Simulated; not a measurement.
Reactions of C2H5NOS (`CSC(=N)O`).

Program: an electronic-structure code. Geometries: PBE0-D4/def2-TZVP. ΔE: electronic, gas phase. CCSD(T)/CBS is the MP2 limit (def2-TZVPP, def2-QZVPP) plus CCSD(T) − MP2 in def2-TZVPP, frozen cores. This one scheme is used for every species, atoms too. For atomizations the MP2-based limit and the directly extrapolated one differ by several kJ/mol either way, and by 10 to 25 for some Ge, Se and Sn compounds, so smaller differences from it don't rank the levels. DFT in def2-TZVPP. No spin–orbit coupling; open shells (•) take unrestricted orbitals. Spin–orbit coupling would lower the free atoms: a little for C, O, S. Bonds to Ga are less sure, by a few kJ/mol each and by 10 to 20 or more in all where they break to atoms, as the def2 sets lack core-valence functions. Scalar relativity is left out up to krypton. Each species was taken in one conformer, which may not be the lowest.

| reaction | ωB97X-V (kcal/mol) | HF/CBS(def2) (kcal/mol) | CCSD(T)/CBS(def2) (kcal/mol) |
| --- | --- | --- | --- |
| `CSC(=N)O` + H₂ → `CSC=N` + H₂O | -8.6 | -12.6 | -11.8 |
| `CSC(=N)O` + `C[NH][GaH2]` → `C[N](C)[GaH2]` + `N=C(O)S` | 6.7 | 7.0 | 6.6 |
| `CSC(=N)O` + NH₃ → `CSC(=N)N` + H₂O | 0.8 | 1.6 | -0.8 |
| `CSC(=N)O` + NH₃ → `N=C(N)O` + CH₃SH | -1.8 | -6.5 | 0.4 |
| `CSC(=N)O` + H–F → `N=C(O)F` + CH₃SH | 2.2 | -3.3 | 6.8 |
| `CSC(=N)O` → `[CH2]` (triplet) + `N=C(O)S` | 107.2 | 68.7 | 104.5 |
| `CSC(=N)O` → 2 C• + 5 H• + N• + O• + S• | 916.6 | 614.5 | 911.5 |
| `CSC(=N)O` + `C[SiH2]O` → `CO[SiH2]C` + `N=C(O)S` | 12.5 | 10.4 | 13.8 |

Largest T1 diagnostic: 0.015, for `C[N](C)[GaH2]`.

Wall times of runs on species here (2 to 12 atoms): PBE0-D4/def2-TZVPP single point (16 runs), 0.05 to 3.2 s each; PBE0-D4/def2-TZVP vibrational analysis (15 runs), 0.15 s to 2.8 min each. They ran on 2 to 4 threads of various AMD EPYC, Arm Neoverse and Intel Xeon processors (where recorded). Some hosts were shared with other jobs. The program was a development build.
